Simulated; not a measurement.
All-electron atom: Po3+ in [Hg] 6p1 (the NIST ground configuration).

Calculated with a radial shooting solver on a logarithmic mesh with Libxc functionals: scalar-relativistic Kohn-Sham, BLYP, spin-polarised, spherical densities, point nucleus; open shells are filled with parallel spins first (spin-orbit coupling, left out, can overturn this in heavy ions).

Energy parts (hartree):
| part | energy |
|---|---|
| total | -22191.9351 |
| kinetic | 25276.7446 |
| electron-nucleus | -55465.6940 |
| Hartree | 8400.0405 |
| exchange-correlation | -403.0262 |

Orbitals (lengths in bohr, moments of r in powers of bohr; r(max) is where P^2 peaks; r(90%) holds 90 % of the orbital's charge):
[
 {"orbital": "1s up", "occ.": "1", "eigenvalue (hartree)": "-3429.757", "r(90%)": "0.0285", "<r^4>": "3.127e-07", "<r^2>": "0.0003351", "r(max)": "0.009470"},
 {"orbital": "1s down", "occ.": "1", "eigenvalue (hartree)": "-3429.757", "r(90%)": "0.0285", "<r^4>": "3.127e-07", "<r^2>": "0.0003351", "r(max)": "0.009470"},
 {"orbital": "2s up", "occ.": "1", "eigenvalue (hartree)": "-619.8840", "r(90%)": "0.102", "<r^4>": "0.00004469", "<r^2>": "0.005069", "r(max)": "0.05522"},
 {"orbital": "2s down", "occ.": "1", "eigenvalue (hartree)": "-619.8836", "r(90%)": "0.102", "<r^4>": "0.00004469", "<r^2>": "0.005069", "r(max)": "0.05522"},
 {"orbital": "2p up", "occ.": "3", "eigenvalue (hartree)": "-528.7648", "r(90%)": "0.0974", "<r^4>": "0.00003775", "<r^2>": "0.004358", "r(max)": "0.04622"},
 {"orbital": "2p down", "occ.": "3", "eigenvalue (hartree)": "-528.7642", "r(90%)": "0.0974", "<r^4>": "0.00003775", "<r^2>": "0.004358", "r(max)": "0.04622"},
 {"orbital": "3s up", "occ.": "1", "eigenvalue (hartree)": "-151.2480", "r(90%)": "0.247", "<r^4>": "0.001597", "<r^2>": "0.03256", "r(max)": "0.1558"},
 {"orbital": "3s down", "occ.": "1", "eigenvalue (hartree)": "-151.2475", "r(90%)": "0.247", "<r^4>": "0.001597", "<r^2>": "0.03256", "r(max)": "0.1558"},
 {"orbital": "3p up", "occ.": "3", "eigenvalue (hartree)": "-125.3185", "r(90%)": "0.256", "<r^4>": "0.001804", "<r^2>": "0.03395", "r(max)": "0.1565"},
 {"orbital": "3p down", "occ.": "3", "eigenvalue (hartree)": "-125.3179", "r(90%)": "0.256", "<r^4>": "0.001804", "<r^2>": "0.03395", "r(max)": "0.1565"},
 {"orbital": "3d up", "occ.": "5", "eigenvalue (hartree)": "-99.72219", "r(90%)": "0.240", "<r^4>": "0.001385", "<r^2>": "0.02814", "r(max)": "0.1275"},
 {"orbital": "3d down", "occ.": "5", "eigenvalue (hartree)": "-99.72169", "r(90%)": "0.240", "<r^4>": "0.001385", "<r^2>": "0.02814", "r(max)": "0.1275"},
 {"orbital": "4s up", "occ.": "1", "eigenvalue (hartree)": "-35.98591", "r(90%)": "0.530", "<r^4>": "0.03429", "<r^2>": "0.1544", "r(max)": "0.3494"},
 {"orbital": "4s down", "occ.": "1", "eigenvalue (hartree)": "-35.98507", "r(90%)": "0.530", "<r^4>": "0.03429", "<r^2>": "0.1544", "r(max)": "0.3494"},
 {"orbital": "4p up", "occ.": "3", "eigenvalue (hartree)": "-27.49517", "r(90%)": "0.572", "<r^4>": "0.04635", "<r^2>": "0.1776", "r(max)": "0.3696"},
 {"orbital": "4p down", "occ.": "3", "eigenvalue (hartree)": "-27.49429", "r(90%)": "0.572", "<r^4>": "0.04635", "<r^2>": "0.1776", "r(max)": "0.3696"},
 {"orbital": "4d up", "occ.": "5", "eigenvalue (hartree)": "-17.92965", "r(90%)": "0.616", "<r^4>": "0.06130", "<r^2>": "0.1979", "r(max)": "0.3748"},
 {"orbital": "4d down", "occ.": "5", "eigenvalue (hartree)": "-17.92866", "r(90%)": "0.616", "<r^4>": "0.06129", "<r^2>": "0.1979", "r(max)": "0.3748"},
 {"orbital": "4f up", "occ.": "7", "eigenvalue (hartree)": "-7.42847", "r(90%)": "0.677", "<r^4>": "0.09140", "<r^2>": "0.2190", "r(max)": "0.3345"},
 {"orbital": "4f down", "occ.": "7", "eigenvalue (hartree)": "-7.42736", "r(90%)": "0.677", "<r^4>": "0.09138", "<r^2>": "0.2190", "r(max)": "0.3345"},
 {"orbital": "5s up", "occ.": "1", "eigenvalue (hartree)": "-7.38212", "r(90%)": "1.15", "<r^4>": "0.7647", "<r^2>": "0.7319", "r(max)": "0.7524"},
 {"orbital": "5s down", "occ.": "1", "eigenvalue (hartree)": "-7.37973", "r(90%)": "1.15", "<r^4>": "0.7643", "<r^2>": "0.7318", "r(max)": "0.7524"},
 {"orbital": "5p up", "occ.": "3", "eigenvalue (hartree)": "-4.96259", "r(90%)": "1.32", "<r^4>": "1.333", "<r^2>": "0.9528", "r(max)": "0.8389"},
 {"orbital": "5p down", "occ.": "3", "eigenvalue (hartree)": "-4.96009", "r(90%)": "1.32", "<r^4>": "1.329", "<r^2>": "0.9519", "r(max)": "0.8390"},
 {"orbital": "5d up", "occ.": "5", "eigenvalue (hartree)": "-2.27426", "r(90%)": "1.74", "<r^4>": "3.930", "<r^2>": "1.560", "r(max)": "0.9964"},
 {"orbital": "5d down", "occ.": "5", "eigenvalue (hartree)": "-2.26821", "r(90%)": "1.73", "<r^4>": "3.861", "<r^2>": "1.549", "r(max)": "0.9959"},
 {"orbital": "5f up", "occ.": "0", "eigenvalue (hartree)": "-0.45262", "r(90%)": "5.03", "<r^4>": "260.3", "<r^2>": "12.08", "r(max)": "2.642"},
 {"orbital": "6s up", "occ.": "1", "eigenvalue (hartree)": "-1.61390", "r(90%)": "2.76", "<r^4>": "25.06", "<r^2>": "4.170", "r(max)": "1.745"},
 {"orbital": "6s down", "occ.": "1", "eigenvalue (hartree)": "-1.58854", "r(90%)": "2.76", "<r^4>": "24.97", "<r^2>": "4.153", "r(max)": "1.737"},
 {"orbital": "6p up", "occ.": "1", "eigenvalue (hartree)": "-1.11613", "r(90%)": "3.39", "<r^4>": "56.98", "<r^2>": "6.259", "r(max)": "2.118"},
 {"orbital": "6p down", "occ.": "0", "eigenvalue (hartree)": "-1.08815", "r(90%)": "3.42", "<r^4>": "58.69", "<r^2>": "6.328", "r(max)": "2.113"},
 {"orbital": "7s up", "occ.": "0", "eigenvalue (hartree)": "-0.62215", "r(90%)": "5.71", "<r^4>": "466.7", "<r^2>": "18.41", "r(max)": "3.889"}
]

The highest occupied level is 6p up at -30.371 eV. Spin moment in Bohr magnetons: 1.

Timing: the calculation behind this took 0.32 s of wall time on one thread of Arm Neoverse V2. The host was shared with other jobs, which can slow a run.
